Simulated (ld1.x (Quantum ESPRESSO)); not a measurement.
## magnesium (Mg): PAW pseudisation with PBEsol, non-relativistic reference atom.

```
Element                 : Mg
Generator               : ld1.x (Quantum ESPRESSO) 7.5
Type                    : PAW
Functional              : PBEsol
Relativity              : non-relativistic
Frozen core             : [He]
Valence charge          : 10
Reference configuration : 2s2 2p6 3s1.5 3p0 (charge +0.5)
Partial waves           : 2s (bound): rcut 1.30, rcutus 1.40 bohr; 3s (bound): rcut 1.30, rcutus 1.40 bohr; 2p (bound): rcut 1.15, rcutus 1.35 bohr; 3p (bound, empty): rcut 1.15, rcutus 1.35 bohr; 3d channel at 0.25 Ry: rcut 1.35, rcutus 1.40 bohr; 3d channel at 0.85 Ry: rcut 1.35, rcutus 1.40 bohr
Local potential         : all-electron potential smoothed inside 1.35 bohr (lloc = -1)
Core correction         : Bessel-smoothed model core inside 1.10 bohr
Augmentation charge     : BESSEL, radius 0.85 bohr
```

All-electron outer shells of the reference configuration (PBEsol, non-relativistic, ld1.x):

```json
{"shell": "2s", "level (eV)": "-83.55", "outermost node (bohr)": "0.18", "outermost maximum (bohr)": "0.55"}
{"shell": "2p", "level (eV)": "-50.84", "outermost node (bohr)": "–", "outermost maximum (bohr)": "0.48"}
{"shell": "3s", "level (eV)": "-7.87", "outermost node (bohr)": "0.90", "outermost maximum (bohr)": "2.47"}
{"shell": "3p", "level (eV)": "-4.02", "outermost node (bohr)": "0.95", "outermost maximum (bohr)": "3.17"}
```

**Question.** Estimate the cutoffs (Ry, on a coarse ladder) from which the occupation-weighted sum of valence levels, in a spherical-Bessel basis at the reference potential, stays within 10 and 1 mRy of its value at 400 Ry.

**Answer.** 50 Ry and 80 Ry.

**Question.** What does a ghost test show?

**Answer.** No extra level below or beside the all-electron valence levels (s, p, d, f tested).

**Question.** Is the overlap operator S = 1 + Σ q|β⟩⟨β| positive definite (Bessel basis up to 400 Ry)?

**Answer.** Yes: its lowest eigenvalue is 0.14 (p channel).

Its largest configuration-test error is +0.1 meV (2s2 2p6 3s2 3p0). Test run stopped at test 2 of 7 (negative rho).

The run behind this needed 1.5 s of wall time on one thread (processor not recorded).
